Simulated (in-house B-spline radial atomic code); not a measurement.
Orbital energies and mean radii along the 24-electron series, configuration [Ar] 3d6. The effective charge is n√(-2ε), a non-relativistic measure. Computed with a B-spline radial code for spherical atoms: Dirac-Hartree-Fock, average of the configuration, finite nuclei.

For ions that NIST doesn't list, the configuration is carried over from the isoelectronic series.

| ion | Z | energy of 3p3/2 (Eh) | mean radius of 3p3/2 (bohr) | energy of 2p1/2 (Eh) | mean radius of 2p1/2 (bohr) | energy of 2s1/2 (Eh) | mean radius of 2s1/2 (bohr) | effective charge of 3p3/2 |
| --- | --- | --- | --- | --- | --- | --- | --- | --- |
| Rg87+ | 111 | -512.89 | 0.11805 | -1640.2 | 0.031775 | -1677.1 | 0.040809 | 96.083 |
| Cn88+ | 112 | -524.32 | 0.11673 | -1686.44 | 0.031125 | -1723.39 | 0.040097 | 97.149 |
| Fl90+ | 114 | ? | ? | ? | ? | ? | ? | ? |
| Mc91+ | 115 | -559.47 | 0.11292 | -1833.67 | 0.0292 | -1870.11 | 0.038006 | 100.35 |
| Lv92+ | 116 | ? | ? | ? | ? | ? | ? | ? |
| Ts93+ | 117 | -583.61 | 0.11049 | -1939.65 | 0.027937 | -1974.97 | 0.036647 | 102.49 |
| Og94+ | 118 | -595.9 | 0.10931 | -1995.28 | 0.02731 | -2029.73 | 0.035976 | 103.57 |

**Question.** Fill in the row of Fl90+.

**Answer.** energy of 3p3/2 (Eh): -547.62; mean radius of 3p3/2 (bohr): 0.11416; energy of 2p1/2 (Eh): -1783.1; mean radius of 2p1/2 (bohr): 0.029838; energy of 2s1/2 (Eh): -1819.81; mean radius of 2s1/2 (bohr): 0.038697; effective charge of 3p3/2: 99.283.

**Question.** Fill in the row of Lv92+.

**Answer.** energy of 3p3/2 (Eh): -571.47; mean radius of 3p3/2 (bohr): 0.1117; energy of 2p1/2 (Eh): -1885.81; mean radius of 2p1/2 (bohr): 0.028567; energy of 2s1/2 (Eh): -1921.77; mean radius of 2s1/2 (bohr): 0.037324; effective charge of 3p3/2: 101.42.

**Question.** How does the screening of 3p3/2 change?

**Answer.** Z less the effective charge goes from 14.92 at Z = 111 to 14.43 at Z = 118.

Time and hardware: 7 timed runs behind this took 0.32 to 0.76 s of wall time each (median 0.57 s), on one thread (processor not recorded).
